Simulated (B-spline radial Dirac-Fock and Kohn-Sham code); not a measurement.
## The O-like isoelectronic sequence (8 electrons), Z = 94 to 110

Level of theory: ΔSCF Dirac-Fock with Breit, self-energy and vacuum polarisation, finite nucleus, configuration average; an atomic code on a B-spline grid. Binding energies in eV, tabulated ground configurations ([He] 2s2 2p4 throughout). Correlation energy is missing from these numbers.

```csv
ion,1s,2s,outermost level,NIST ionisation energy
Pu⁸⁶⁺,132187.4,32400.1,28889.4 (2p),27400 ± 240
Am⁸⁷⁺,135584.3,33287.5,29606.1 (2p),28040 ± 250
Cm⁸⁸⁺,139055.0,34195.8,30334.6 (2p),28700 ± 300
Bk⁸⁹⁺,142589.0,35123.4,31075.1 (2p),29300 ± 300
Cf⁹⁰⁺,146191.4,36071.4,31827.9 (2p),30000 ± 300
Es⁹¹⁺,149868.0,37041.2,32593.2 (2p),30700 ± 300
Fm⁹²⁺,?,?,?,?
Md⁹³⁺,157443.8,39047.5,34162.4 (2p),32000 ± 400
No⁹⁴⁺,161350.1,40086.1,34966.9 (2p),32700 ± 400
Lr⁹⁵⁺,165332.1,41147.9,35785.0 (2p),33400 ± 400
Rf⁹⁶⁺,169402.4,42236.1,36617.1 (2p),34100 ± 400
Db⁹⁷⁺,173558.8,43350.4,37463.6 (2p),34800 ± 400
Sg⁹⁸⁺,177803.7,44491.7,38324.8 (2p),35600 ± 500
Bh⁹⁹⁺,182140.2,45661.2,39201.2 (2p),36300 ± 500
Hs¹⁰⁰⁺,186574.2,46860.4,40093.1 (2p),37000 ± 500
Mt¹⁰¹⁺,191092.9,48087.1,41001.0 (2p),37800 ± 500
Ds¹⁰²⁺,195715.1,49345.6,41925.4 (2p),38500 ± 500
```

**Question.** Fill in the row of Fm⁹²⁺.

**Answer.** 1s 153616.3, 2s 38032.7, outermost 33371.3 (2p), NIST 31300 ± 400 eV.

NIST's values are for the lowest levels; a dash marks a value that is missing or belongs to another shell. Their kind here: theoretical. Where a p, d or f shell is open in either ion the computed value averages over both j values and all terms, while the table refers to the lowest levels; that difference holds spin-orbit splitting (largest in heavy or highly charged ions), term energies where several electrons share open shells, and correlation, and it can reach 10 % or more.
